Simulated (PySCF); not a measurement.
Isomers of C3H7N. Isolated molecules, 0 K electronic values unless said otherwise. One relaxed conformer stands for each flexible species; it need not be the lowest. Strings in code marks are SMILES.

A: `N(=C)CC` (C–N–C–C torsion 121°)
B: `C=CCN`
C: `NC1CC1`
D: `CC(C)=N`

Task: Put the candidates in order of HOMO–LUMO gap, lowest first, for PBE0-D3(BJ)/def2-TZVP in PySCF 2.14.0.

Result: A (7.04 eV), B (7.44 eV), D (7.64 eV), C (7.90 eV)
